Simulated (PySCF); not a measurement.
C2H11NSi3, SMILES C[SiH2][Si@@H]1CN[SiH2]1. Heavy atoms are numbered as in [CH3:1][SiH2:2][Si@@H:3]1[CH2:4][NH:5][SiH2:6]1. Hydrogens are named by the atom that carries them.

Geometry optimised at r2SCAN-D4/def2-SVP. The structure was generated by enumeration; whether it is a known compound was not checked. Other conformers were not sampled.

Level of theory: PBE/def2-TZVP (PySCF).

ESP charges are fitted to the potential on shells at 1.4 to 2.0 van der Waals radii. Atomic charges (e), one atom of each kind:

```json
[
 {"atom": "C1 (CH3)", "meta-Löwdin": "-0.58", "IAO": "-0.71", "Mulliken": "-0.47", "ESP fit": "-0.60", "Löwdin": "-0.48"},
 {"atom": "Si2 (SiH2)", "meta-Löwdin": "0.35", "IAO": "0.45", "Mulliken": "0.11", "ESP fit": "0.44", "Löwdin": "0.13"},
 {"atom": "Si3 (SiH)", "meta-Löwdin": "0.20", "IAO": "0.26", "Mulliken": "0.06", "ESP fit": "-0.02", "Löwdin": "0.13"},
 {"atom": "C4 (CH2)", "meta-Löwdin": "-0.30", "IAO": "-0.39", "Mulliken": "-0.17", "ESP fit": "-0.17", "Löwdin": "-0.42"},
 {"atom": "N5 (NH)", "meta-Löwdin": "-0.55", "IAO": "-0.65", "Mulliken": "-0.36", "ESP fit": "-0.42", "Löwdin": "-0.10"},
 {"atom": "Si6 (SiH2)", "meta-Löwdin": "0.46", "IAO": "0.58", "Mulliken": "0.17", "ESP fit": "0.19", "Löwdin": "0.09"},
 {"atom": "H on C1", "meta-Löwdin": "0.13", "IAO": "0.16", "Mulliken": "0.14", "ESP fit": "0.16", "Löwdin": "0.13"},
 {"atom": "H on Si2", "meta-Löwdin": "-0.08", "IAO": "-0.10", "Mulliken": "-0.02", "ESP fit": "-0.11", "Löwdin": "-0.02"},
 {"atom": "H on Si3", "meta-Löwdin": "-0.06", "IAO": "-0.08", "Mulliken": "-0.02", "ESP fit": "-0.02", "Löwdin": "-0.02"},
 {"atom": "H on C4", "meta-Löwdin": "0.10", "IAO": "0.13", "Mulliken": "0.10", "ESP fit": "0.09", "Löwdin": "0.12"},
 {"atom": "H on N5", "meta-Löwdin": "0.22", "IAO": "0.25", "Mulliken": "0.19", "ESP fit": "0.29", "Löwdin": "0.15"},
 {"atom": "H on Si6", "meta-Löwdin": "-0.11", "IAO": "-0.13", "Mulliken": "-0.04", "ESP fit": "-0.06", "Löwdin": "-0.04"}
]
```

Task: Give the Mayer and Wiberg (Löwdin basis) orders of the bonds. (The exact figures need the calculation; the answer reports its results.)

Result: 
```
bond     Mayer  Wiberg
-------  -----  ------
C1–Si2    1.00    1.26
Si2–Si3   0.96    1.09
Si3–C4    0.93    1.07
C4–N5     1.01    1.36
Si3–Si6   0.95    1.03
N5–Si6    1.19    1.43
```
